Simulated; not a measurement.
Br2, charge +1, doublet, at a GFN2-xTB geometry (a state made from the parent by changing its charge; the spin is typed, not shown lowest).

Here is a job for the program.
Input:
```yaml
crystal:
  periodic: [false, false, false]
  atoms:
    - {symbol: Br, position_ang: [-0.00000000, -0.00000000, -1.11909265]}
    - {symbol: Br, position_ang: [0.00000000, 0.00000000, 1.11909265]}
basis:
  gaussian:
    orbitals: def2-TZVPD
hamiltonian:
  xc: pbe
total_charge: 1
magnetization: {spin_polarized: true, initial_magnetization: 1}
```

Task: What number of basis functions does PBE/def2-TZVPD give?

Result: 114

Task: What is the computed total energy (PBE/def2-TZVPD)?

Result: -5147.1563 Eh

Task: Give the <S^2> at the level PBE/def2-TZVPD.

Result: 0.752
